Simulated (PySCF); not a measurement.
Atomic charges against the basis set

Compound: C2H4Br2OSi.
Geometry (PBE0-D3(BJ)/def2-SVP, Å), atoms numbered from 1 in this order:
```
atom  x, y, z in Å
Br1    0.638    0.263   -0.147
C2     1.120   -1.325   -1.025
C3     0.252   -2.291   -1.343
O4    -1.062   -2.341   -1.127
Si5   -2.254   -1.368   -0.459
Br6   -4.111   -2.541   -0.760
H7     2.179   -1.415   -1.263
H8     0.633   -3.183   -1.851
H9    -2.064   -1.201    1.001
H10   -2.410   -0.100   -1.207
```

PBE0 throughout (PySCF), one geometry, spherical d and f functions. The structure is a single PBE0-D3(BJ)/def2-SVP conformer in the gas phase; no vibrational or solvent corrections. The calculation is non-relativistic, for bromine too. The first 7 of 9 kinds of atom are listed.

Mulliken charges (e):

```csv
basis,functions,Br1,C2,C3,O4,Si5,Br6,H7
STO-3G,64,-0.004,-0.203,+0.021,-0.341,+0.707,-0.202,+0.098
pcSseg-0,98,+0.152,-0.575,+0.230,-0.837,+0.840,-0.291,+0.279
6-31G,102,+0.182,-0.554,+0.249,-0.746,+0.803,-0.212,+0.224
6-31G*,132,-0.014,-0.335,+0.153,-0.551,+0.688,-0.270,+0.225
cc-pVDZ,134,-0.028,-0.210,+0.224,-0.364,+0.494,-0.205,+0.078
def2-SVP,144,-0.057,-0.161,+0.212,-0.431,+0.645,-0.260,+0.089
aug-cc-pVDZ,204,+0.152,+0.229,+0.718,-0.559,+0.090,-0.373,-0.540
def2-TZVP,250,-0.047,-0.148,-0.009,-0.273,+0.369,-0.208,+0.162
cc-pVTZ,266,-0.042,-0.194,+0.025,-0.238,+0.353,-0.203,+0.143
```

IAO charges (e):

```
      basis  functions     Br1      C2      C3      O4     Si5     Br6      H7
     STO-3G         64  +0.094  -0.348  -0.020  -0.397  +0.749  -0.168  +0.143
   pcSseg-0         98  +0.041  -0.338  +0.067  -0.519  +0.746  -0.211  +0.184
      6-31G        102  +0.034  -0.330  +0.059  -0.527  +0.743  -0.209  +0.189
     6-31G*        132  +0.030  -0.313  +0.081  -0.562  +0.905  -0.258  +0.180
    cc-pVDZ        134  +0.034  -0.318  +0.077  -0.556  +0.895  -0.253  +0.180
   def2-SVP        144  +0.038  -0.316  +0.078  -0.553  +0.909  -0.255  +0.175
aug-cc-pVDZ        204  +0.033  -0.322  +0.074  -0.564  +0.902  -0.258  +0.185
  def2-TZVP        250  +0.038  -0.325  +0.077  -0.576  +0.945  -0.264  +0.184
    cc-pVTZ        266  +0.038  -0.325  +0.077  -0.572  +0.931  -0.262  +0.184
```

Hirshfeld charges (e):

```tsv
basis	functions	Br1	C2	C3	O4	Si5	Br6	H7
STO-3G	64	-0.066	-0.070	+0.040	-0.191	+0.537	-0.193	+0.033
pcSseg-0	98	+0.021	-0.105	+0.036	-0.206	+0.398	-0.129	+0.053
6-31G	102	-0.001	-0.095	+0.043	-0.222	+0.377	-0.131	+0.064
6-31G*	132	-0.012	-0.080	+0.043	-0.190	+0.357	-0.132	+0.066
cc-pVDZ	134	+0.015	-0.094	+0.031	-0.175	+0.352	-0.113	+0.058
def2-SVP	144	+0.018	-0.094	+0.033	-0.179	+0.360	-0.115	+0.057
aug-cc-pVDZ	204	+0.034	-0.102	+0.027	-0.205	+0.362	-0.107	+0.061
def2-TZVP	250	+0.027	-0.099	+0.030	-0.197	+0.355	-0.106	+0.061
cc-pVTZ	266	+0.022	-0.098	+0.031	-0.190	+0.355	-0.110	+0.060
```

**Question.** Which scheme is steadiest as the basis changes?

**Answer.** Largest range over the bases for any column: Hirshfeld 0.18 e, IAO 0.20 e, Mulliken 0.82 e. Hirshfeld charges move least and Mulliken charges most, counted in e. Without the minimal STO-3G basis the ranges are Hirshfeld 0.05, IAO 0.20, Mulliken 0.82 e.

**Question.** How much do the charges still move between the two largest bases, def2-TZVP and cc-pVTZ?

**Answer.** At most, over all atoms: Mulliken 0.046 e, IAO 0.014 e, Hirshfeld 0.007 e.

**Question.** What do the same runs give for the total energy, the frontier levels and the dipole moment?

**Answer.** 
```csv
basis,energy (Eh),HOMO (eV),LUMO (eV),μ (D)
STO-3G,-5529.3236,-3.91,3.73,1.15
pcSseg-0,-5584.3360,-7.11,0.00,2.37
6-31G,-5589.9265,-6.94,-0.08,2.29
6-31G*,-5590.1643,-6.88,0.09,1.89
cc-pVDZ,-5590.7519,-6.87,0.14,1.60
def2-SVP,-5589.9761,-6.94,0.04,1.68
aug-cc-pVDZ,-5590.7688,-7.01,-0.30,1.64
def2-TZVP,-5590.8810,-7.01,-0.11,1.64
cc-pVTZ,-5590.9677,-6.99,-0.06,1.64
```

The dipole is fixed by the density alone, so its range of 1.22 D shows that the density itself changes with the basis, not only its division among atoms.

Time and hardware: 9 timed runs behind this (inputs of 10 atoms) took 6 to 55 s of wall time each (median 18 s), on one thread of Arm Neoverse V2. Among them: PBE0/STO-3G NMR shielding, 6 s; PBE0/6-31G NMR shielding, 12 s; PBE0/6-31G* NMR shielding, 18 s; PBE0/def2-SVP NMR shielding, 19 s; PBE0/aug-cc-pVDZ NMR shielding, 34 s; PBE0/cc-pVTZ NMR shielding, 55 s. The times give a sense of scale, and aren't a controlled comparison. The hosts were shared with other jobs, which can slow a run.
